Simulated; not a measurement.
Reactions of GaH$_{6}$NSi (`N[SiH2][GaH2]`).

Gas-phase electronic energies from the program, PBE0-D4/def2-TZVP geometries. CCSD(T)/CBS adds triple-zeta CCSD(T) − MP2 to the extrapolated MP2 energy (def2 sets, frozen cores). This one scheme is used for every species. For Ga, Se outer-core shells are correlated without core-valence functions, which leaves a few kJ/mol of doubt a bond. Scalar relativity is left out up to krypton. One conformer a species, not always the lowest.

Question: Order these by ΔE at CCSD(T)/CBS, lowest first. (Best estimate.)
A. `N[SiH2][GaH2]` + `P[SiH2][SeH]` → `P[SiH2][GaH2]` + `N[SiH2][SeH]`
B. `N[SiH2][GaH2]` + `BO` → `BO[SiH2]N` + `[GaH3]`
C. `N[SiH2][GaH2]` + `C[SiH]1CN1` → `C[Si@H]1N[C@@H]1[GaH2]` + `N[SiH3]`
D. `N[SiH2][GaH2]` + `N[SiH](S)Cl` → `N[SiH2]S[SiH](N)Cl` + `[GaH3]`
E. `N[SiH2][GaH2]` + `C=N` → `C=N[SiH2]N` + `[GaH3]`
F. `N[SiH2][GaH2]` + `C[SiH](N)Cl` → `N[SiH2][SiH](N)Cl` + `[CH3][GaH2]`

Answer: B (-94.3 kJ/mol), D (-67.7 kJ/mol), E (-36.4 kJ/mol), A (-19.4 kJ/mol), C (+1.1 kJ/mol), F (+30.9 kJ/mol).

Largest T1 diagnostic: 0.014, for `P[SiH2][GaH2]`.

Wall times of runs on species here: PBE0-D4/def2-TZVP vibrational analysis (15 runs), 11 s to 2.7 min each. They ran on 2 to 4 threads of various AMD EPYC, Arm Neoverse and Intel Xeon processors (where recorded), plus one NVIDIA H100 GPU for one of the runs. Some shared hosts and GPUs; development build.
